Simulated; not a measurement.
Reactions of CH4Cl2Si (`C[SiH](Cl)Cl`).

Isolated molecules relaxed with PBE0-D4/def2-TZVP; ΔE leaves out vibrations. CCSD(T)/CBS adds triple-zeta CCSD(T) − MP2 to the extrapolated MP2 energy (def2 sets, frozen cores). This one scheme is used for every species. def2 core potentials past Kr. For Br, Ge, Sb outer-core shells are correlated without core-valence functions, which leaves a few kJ/mol of doubt a bond. Scalar relativity is left out up to krypton. One conformer a species, not always the lowest. Close contacts that the SMILES don't draw, and that count in the energies: Al···Cl 2.52 Å in `C[SiH](Cl)[SiH2][AlH2]`.

Question: Order these by ΔE at CCSD(T)/CBS, lowest first. (Estimate.)
A. `C[SiH](Cl)Cl` + `C=CCC#N` → `C=C[SiH](Cl)Cl` + `CCC#N`
B. `C[SiH](Cl)Cl` + `[CH3][AlH][SiH2][AlH2]` → `C[SiH](Cl)[SiH2][AlH2]` + `[CH3][AlH][Cl]`
C. `C[SiH](Cl)Cl` + `O[SiH2]CCl` → `C[SiH](Cl)[SiH2]O` + `ClCCl`
D. `C[SiH](Cl)Cl` + `N[BH][SbH2]` → `C[SiH](Cl)[SbH2]` + `NBCl`
E. `C[SiH](Cl)Cl` + `ClC(Br)(Br)Br` → `Cl[SiH](Cl)Cl` + `CC(Br)(Br)Br`
F. `C[SiH](Cl)Cl` + `N#[C][Ge]([C]#N)([C]#N)[C]#N` → `C[Si](Cl)(Cl)C#N` + `N#[C][GeH]([C]#N)[C]#N`
G. `C[SiH](Cl)Cl` + H₂O → `C[SiH](O)Cl` + HCl

Answer: E (-157.7 kJ/mol), B (-82.4 kJ/mol), F (-52.0 kJ/mol), D (-13.4 kJ/mol), G (+0.3 kJ/mol), A (+10.5 kJ/mol), C (+186.7 kJ/mol).

Largest T1 diagnostic: 0.014, for `N#[C][Ge]([C]#N)([C]#N)[C]#N`.

Wall times of runs on species here: PBE0-D4/def2-TZVP vibrational analysis (18 runs), 0.8 s to 3.2 min each. They ran on 2 to 4 threads of various AMD EPYC and Arm Neoverse processors (where recorded), plus one NVIDIA H100 GPU for 4 of the runs. Some shared hosts and GPUs; development build.
